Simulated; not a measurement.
Problem. All-electron atom: At XXXVIII in [Kr] 4d10 4f2. Calculated with a radial shooting solver on a logarithmic mesh with Libxc functionals: scalar-relativistic Kohn-Sham, r2SCAN, spin-polarised, spherical densities, finite nucleus; open shells are filled with parallel spins first (spin-orbit coupling, left out, can overturn this in heavy ions); meta-GGA in the generalised Kohn-Sham scheme; Fermi nuclear charge, rms radius 5.5391 fm. Some entries of the table are withheld. Estimate them.

| orbital | occ. | eigenvalue (Ry) | <r^2> (bohr^2) | <1/r> (bohr^-1) |
|---|---|---|---|---|
| 1s down | 1 | -7162.840 | 0.0003253 | 107.2 |
| 1s up | 1 | -7162.840 | 0.0003253 | 107.2 |
| 2s up | 1 | -1390.493 | 0.004911 | 25.22 |
| 2s down | 1 | -1390.489 | 0.004911 | 25.22 |
| 2p up | 3 | -1199.029 | 0.004239 | 21.86 |
| 2p down | 3 | -1199.024 | 0.004239 | 21.86 |
| 3s up | 1 | -422.1010 | 0.03117 | 9.398 |
| 3s down | 1 | -421.7972 | 0.03114 | 9.404 |
| 3p up | 3 | -367.4345 | 0.03248 | 8.430 |
| 3p down | 3 | -367.1210 | 0.03245 | 8.436 |
| 3d up | 5 | -314.5228 | 0.02689 | 7.870 |
| 3d down | 5 | -314.2825 | 0.02684 | 7.875 |
| 4s up | 1 | -173.2859 | 0.1334 | 4.308 |
| 4s down | 1 | -172.8788 | 0.1337 | 4.301 |
| 4p up | 3 | -153.9806 | 0.1474 | 3.925 |
| 4p down | 3 | -153.5995 | 0.1477 | 3.918 |
| 4d up | 5 | -133.2149 | 0.1517 | 3.633 |
| 4d down | 5 | -132.8224 | 0.1521 | 3.627 |
| 4f up | 2 | (1) | 0.1336 | 3.378 |
| 4f down | 0 | (2) | 0.1340 | 3.375 |
| 5s up | 0 | -91.48235 | 0.4276 | 2.344 |
| 5s down | 0 | -91.22722 | 0.4285 | 2.342 |
| 5p up | 0 | -83.40083 | 0.4783 | (3) |
| 5p down | 0 | -83.14761 | 0.4797 | (4) |

Solution. 
(1) 4f up eigenvalue (Ry): -112.3557
(2) 4f down eigenvalue (Ry): -111.8790
(3) 5p up <1/r> (bohr^-1): 2.164
(4) 5p down <1/r> (bohr^-1): 2.162

The calculation behind this needed 0.16 s of wall time on one thread (processor not recorded).
